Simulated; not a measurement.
`C[N](C)[Ge]([F])([F])[F]` + `NN[SiH3]` → `[NH2][Ge]([F])([F])[F]` + `CN(C)N[SiH3]`  (redistribution)

Computed with an electronic-structure code on PBE0-D4/def2-TZVP structures; ΔE is electronic, products minus reactants. CCSD(T)/CBS adds triple-zeta CCSD(T) − MP2 to the extrapolated MP2 energy (def2 sets, frozen cores). Functionals use def2-TZVPP. B3LYP here is the variant with VWN-RPA as its local correlation; programs differ in this. For Ge outer-core shells are correlated without core-valence functions, which leaves a few kJ/mol of doubt a bond. Scalar relativity is left out up to krypton. One conformer a species, not always the lowest.

Q: Is it downhill or uphill in electronic energy at CCSD(T)/CBS, and by how much? (Best estimate.)

A: The calculation gave: Downhill: ΔE = -5.8 kcal/mol.

Q: What do these levels give: B3LYP-D4, r2SCANh-D4, B3LYP, CCSD/def2-SVP, SCS-MP2/def2-TZVPP, CCSD(T)/def2-TZVPP? (Best estimate.)

A: the program gave: B3LYP-D4 -5.2, r2SCANh-D4 -6.2, B3LYP -4.6, CCSD/def2-SVP -4.7, SCS-MP2/def2-TZVPP -5.6, CCSD(T)/def2-TZVPP -5.9 kcal/mol.

Largest T1 diagnostic among the species: 0.012.

Leaving LDA and LC-ωPBE aside and taking each functional with its dispersion term where it has one, the values, not all of them listed here, spread over 1.5 kcal/mol, from B97M-V to BHLYP-D4. LDA lies −1.5 kcal/mol from PBE without D4. In def2-TZVPP, CCSD(T) changes the Hartree–Fock value by −1.2 kcal/mol (the triples alone add −0.3 kcal/mol) and MP2 changes it by −1.5 kcal/mol. At CCSD(T), def2-SVP lies +0.7 kcal/mol from the extrapolated value and def2-TZVPP −0.0 kcal/mol.

Wall-clock times of runs on species here (7 to 15 atoms): LC-wPBE/def2-TZVPP single point (4 runs), 1.3 to 14 s each on 2 to 4 threads, plus one NVIDIA H100 GPU for one of the runs; PBE0-D4/def2-TZVP vibrational analysis (4 runs), 46 s to 3.4 min each on 2 to 4 threads, plus one NVIDIA H100 GPU for one of the runs. They ran on various AMD EPYC and Arm Neoverse processors (where recorded). Some hosts and some GPUs were shared, and the program was a development build.
